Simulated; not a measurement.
`[SiH3][CH2][AlH][SiH2]Cl` → `[AlH2][CH2][SiH3]` + `[SiH]Cl`  (silylene formation by 1,1-elimination)

Program: an electronic-structure code. Geometries: PBE0-D4/def2-TZVP. ΔE: electronic, gas phase. CCSD(T)/CBS adds triple-zeta CCSD(T) − MP2 to the extrapolated MP2 energy (def2 sets, frozen cores). This one scheme is used for every species. DFT in def2-TZVPP. Each species was taken in one conformer, which may not be the lowest. Close contacts that the SMILES don't draw, and that count in the energies: Cl···Al 2.50 Å in `[SiH3][CH2][AlH][SiH2]Cl`.

| level | ΔE (kJ/mol) |
| --- | --- |
| r2SCAN-D4 | 219.6 |
| PBE0-D4 | 217.4 |
| HF/def2-QZVPP | 153.5 |
| SCS-MP2/def2-QZVPP | 193.4 |

(1) What does CCSD(T)/CBS give? (Estimate.)

Largest T1 diagnostic among the species: 0.013.

## Answers

(1) The calculation gave: +198.0 kJ/mol. The listed levels differ from it by 21.6, 19.4, -44.5, -4.6 kJ/mol.

The D4 term adds +22.1 kJ/mol with B3LYP and +12.4 kJ/mol with PBE0; it sums over pairs of atoms, weighted by their polarisabilities, and B3LYP, whose exchange is more repulsive, gets the larger term. From PBE to PBE0 (25 % exact exchange), in def2-TZVPP and without D4, ΔE moves by +8.0 kJ/mol. In def2-TZVPP, CCSD(T) changes the Hartree–Fock value by +38.4 kJ/mol (the triples alone add +7.2 kJ/mol) and MP2 changes it by +51.6 kJ/mol.

B3LYP here is the variant with VWN-RPA as its local correlation; programs differ in this.

CCSD(T)/CBS has its own doubt, a few kJ/mol and more with outer-core shells, so smaller differences from it don't rank the levels.

Wall times of runs on species here (3 to 13 atoms): PBE0-D4/def2-TZVPP single point (3 runs), 0.91 to 6.5 s each on 2 to 4 threads; PBE0-D4/def2-TZVP relaxation (3 runs), 5.5 to 87 s each on 2 to 4 threads; CCSD(T)/def2-TZVPP single point (3 runs), 2.2 s to 17 min each on 2 to 4 threads; PBE0-D4/def2-TZVP vibrational analysis (2 runs), 11 to 61 s each on 2 threads. They ran on Arm Neoverse V1 or Intel Xeon 6975P-C (where recorded). Some hosts were shared with other jobs. The program was a development build.
